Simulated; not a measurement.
Ca V, 16 electrons, occupied as [Ne] 3s1 3p4 4p1 (not the ground configuration).

Calculated with a radial shooting solver on a logarithmic mesh with Libxc functionals: non-relativistic Kohn-Sham, PBE, spin-polarised, spherical densities, point nucleus; open shells are filled with parallel spins first.

Energy parts (eV):
part                      energy
total                 -18228.159
kinetic                18213.610
electron-nucleus      -42142.562
Hartree                 6622.578
exchange-correlation    -921.785

Orbitals (lengths in bohr, moments of r in powers of bohr; <r^-3> diverges for s and p1/2):
| orbital | occ. | eigenvalue (eV) | <1/r> | <r^-3> | <r^2> |
|---|---|---|---|---|---|
| 1s up | 1 | -4001.503 | 19.54 | - | 0.008037 |
| 1s down | 1 | -4000.308 | 19.54 | - | 0.008035 |
| 2s up | 1 | -480.9659 | 4.017 | - | 0.1585 |
| 2s down | 1 | -479.8233 | 4.017 | - | 0.1581 |
| 2p up | 3 | -405.2846 | 3.947 | 184.4 | 0.1325 |
| 2p down | 3 | -403.8464 | 3.946 | 184.2 | 0.1322 |
| 3s up | 1 | -107.8870 | 1.303 | - | 1.320 |
| 3s down | 0 | -101.6600 | 1.296 | - | 1.345 |
| 3p up | 3 | -87.8544 | 1.214 | 24.96 | 1.457 |
| 3p down | 1 | -81.8715 | 1.203 | 24.64 | 1.501 |
| 4p up | 1 | -32.9764 | 0.5024 | 5.507 | 8.199 |

The highest occupied level is 4p up at -32.976 eV. The configuration is held as typed, so some empty levels lie below it. The density falls to 0.001 e/bohr^3 at r = 3.80 bohr. Spin moment in Bohr magnetons: 4. Virial ratio -V/T = 2.00080. Summed over all electrons, <r^2> = 16.52 bohr^2, which gives a Langevin (diamagnetic) susceptibility term of -13.1 x 10^-6 cm^3/mol. The spin density at the nucleus is 30.79 e/bohr^3 (1s -0.31, 2s 0.22, 3s 30.88), a Fermi contact field of 1.61e+03 T.

Run time: the calculation behind this needed 0.11 s of wall time on one thread (processor not recorded).
